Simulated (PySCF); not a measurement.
Here is a job for PySCF.
```python
from pyscf import gto, scf, dft

mol = gto.M(
    atom='''
Se   -0.171048    0.207352    0.487115
Cl   -1.497105   -1.145492   -0.461723
Cl    0.200067    1.623498   -1.044456
Cl    1.639134   -0.892711    0.531949
''',
    basis='6-311g**',
    charge=1,
    spin=0,
    verbose=4,
)

mf = dft.RKS(mol)
mf.xc = 'b3lyp'
mf.grids.atom_grid = (99, 590)
mf.grids.prune = None
mf.kernel()
```

### Question
What does this run give for the number of basis functions, HOMO energy, Mulliken (on the basis functions themselves) charges in atom order?

### Answer

```
Item                                                                                                Result
------------------------------------------------------------------  --------------------------------------
number of basis functions                                                                              122
HOMO energy                                                                                      -15.02 eV
Mulliken (on the basis functions themselves) charges in atom order  Se1 0.61, Cl2 0.13, Cl3 0.13, Cl4 0.13
```
